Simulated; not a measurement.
Reactions of CH9AlSiSn, SMILES `C[SiH2][AlH][SnH3]`.

Program: an electronic-structure code. Geometries: PBE0-D4/def2-TZVP. ΔE: electronic, gas phase. CCSD(T)/CBS adds triple-zeta CCSD(T) − MP2 to the extrapolated MP2 energy (def2 sets, frozen cores). This one scheme is used for every species, atoms too. Open shells (•) are unrestricted, without spin–orbit coupling. Spin–orbit coupling would lower the free atoms: a little for Al, C, Si; strongly for Sn. def2 core potentials past Kr. For Ga, Sn outer-core shells are correlated without core-valence functions, so the limit isn't a true one: a few kJ/mol of doubt a bond, and 10 to 20 or more in all where bonds break to atoms. Scalar relativity is left out up to krypton. One conformer a species, not always the lowest.

Q: Order these by ΔE at CCSD(T)/CBS, lowest first. (Estimate.)
A. `C[SiH2][AlH][SnH3]` + `SBCl` → `CSBCl` + `[SiH3][AlH][SnH3]`
B. `C[SiH2][AlH][SnH3]` + `C=COC` → `C=CO[SiH2]C` + `[CH3][AlH][SnH3]`
C. `C[SiH2][AlH][SnH3]` + `[CH3][GaH2]` → `[CH3][AlH][SiH2]C` + `[GaH2][SnH3]`
D. `C[SiH2][AlH][SnH3]` + H₂ → `[SiH3][AlH][SnH3]` + CH₄
E. `C[SiH2][AlH][SnH3]` → `[CH3][AlH][SnH3]` + `[SiH2]`
F. `C[SiH2][AlH][SnH3]` + CH₃NH₂ → `CNC` + `[SiH3][AlH][SnH3]`
G. `C[SiH2][AlH][SnH3]` → Al• + C• + 9 H• + Si• + Sn•

A: B (-40.3 kcal/mol), D (-7.5 kcal/mol), C (-2.7 kcal/mol), A (+10.3 kcal/mol), F (+15.2 kcal/mol), E (+56.6 kcal/mol), G (+892.5 kcal/mol).

Largest T1 diagnostic: 0.018, for Al•.

Wall-clock times of runs on species here (2 to 13 atoms): PBE0-D4/def2-TZVP relaxation (15 runs), 0.15 s to 1.8 min each on 2 to 4 threads, plus one NVIDIA H100 GPU for one of the runs; PBE0-D4/def2-TZVP vibrational analysis (13 runs), 0.15 s to 2.8 min each on 2 to 4 threads. They ran on various AMD EPYC and Arm Neoverse processors (where recorded). Some hosts and some GPUs were shared, so the times are rough. The program was a development build.
